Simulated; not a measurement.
Spin states of C2H6Si (C[Si]C). Each multiplicity (1, 3) was relaxed separately from this start (or a copy with other small noise):

```xyz
9

C      1.5277     0.1626     0.0756
Si     0.1481    -0.8628    -0.6665
C     -1.5504    -0.1964    -0.1307
H      2.4831    -0.2381    -0.2600
H      1.4876     0.1101     1.1594
H      1.4110     1.1765    -0.2862
H     -1.6022     0.8531    -0.4161
H     -1.5874    -0.2250     1.0352
H     -2.3175    -0.7800    -0.5107
```

Charge 0. Energies are electronic, without zero-point terms. Only these multiplicities were tried. The multiplicity alone is fixed; the spatial state is the one that the search reached.

Question: Give the order of the spin states from B3LYP (VWN5)/def2-TZVP (unrestricted).

Answer: Singlet < triplet. The singlet lies lowest; the triplet follows 25.8 kcal/mol above it.

| state | ΔE (kcal/mol) | <S²> | point group | bonding | Hessian |
|---|---|---|---|---|---|
| singlet | 0.0 | 0.00 | C2 | same bonds | minimum |
| triplet | 25.8 | 2.00 | C2v | same bonds | minimum |

- singlet: Bond lengths (Å): C1–Si2 1.907, C1–H4 1.091, C1–H5 1.095, C1–H6 1.101, Si2–C3 1.907, C3–H7 1.095, C3–H8 1.101, C3–H9 1.091; angles (°): Si2–C1–H4 113.2, Si2–C1–H5 113.9, Si2–C1–H6 106.2, H4–C1–H5 109.4, H4–C1–H6 107.1, H5–C1–H6 106.5, C1–Si2–C3 98.4, Si2–C3–H7 113.9 (the first ones only).
- triplet: Bonds (Å): C1–Si2 1.901, C1–H4 1.091, C1–H5 1.093, C1–H6 1.093, Si2–C3 1.901, C3–H7 1.093, C3–H8 1.093, C3–H9 1.091; angles (°): Si2–C1–H4 110.0, Si2–C1–H5 110.8, Si2–C1–H6 110.8, H4–C1–H5 108.1, H4–C1–H6 108.1, H5–C1–H6 109.0, C1–Si2–C3 118.5, Si2–C3–H7 110.8 (the first ones only).
